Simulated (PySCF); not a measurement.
C$_{2}$H$_{7}$AlClN (SMILES C[N](C)[AlH][Cl]), singlet, at a GFN2-xTB geometry (such geometries of metal compounds can be far from the true shape); PySCF with PBE0/6-31G, IEF-PCM(water).

This input is right and runs as meant.

The PySCF input:
```python
from pyscf import gto, scf, dft, solvent

mol = gto.Mole()
mol.atom = '''
    Al    0.13765878   -0.57933650    0.60181698
    H    -0.29478024   -1.14497903    1.95030977
    Cl    1.69930794   -1.39368064   -0.38876990
    N    -0.84389788    0.81170745    0.03069571
    C    -0.69934674    1.57307872   -1.19710530
    C    -1.93874350    1.28651852    0.85567646
    H    -1.60784137    1.51267149   -1.80792882
    H    -0.50264689    2.63056018   -0.98459878
    H     0.13579269    1.17152406   -1.77293525
    H    -1.79022292    2.33128330    1.15106395
    H    -2.89596147    1.21284429    0.32732861
    H    -1.98631232    0.67050545    1.75593128
'''
mol.basis = '6-31g'
mol.verbose = 4
mol.build()

mf = dft.RKS(mol)
mf.xc = 'pbe0'
mf = mf.PCM()
mf.with_solvent.method = 'IEF-PCM'
mf.with_solvent.eps = 78.3553
mf.kernel()
```

It converges to -837.34901 Eh.

Edit:
```diff
 mf = mf.PCM()
-mf.with_solvent.method = 'IEF-PCM'
+mf.with_solvent.method = 'IEFPCM-SMD'
 mf.with_solvent.eps = 78.3553
```

Q: What happens when this is run?

A: The model's name is misspelt. The program stops before any SCF cycle: `RuntimeError: Unknown implicit solvent model: IEFPCM-SMD`.

Edit:
```diff
 mf.with_solvent.method = 'IEF-PCM'
-mf.with_solvent.eps = 78.3553
+mf.with_solvent.eps = 'water'
 mf.kernel()
```

Q: What does the program do after this edit?

A: Eps was given the solvent's name. The program stops before any SCF cycle: `TypeError: unsupported operand type(s) for -: 'str' and 'float'`.
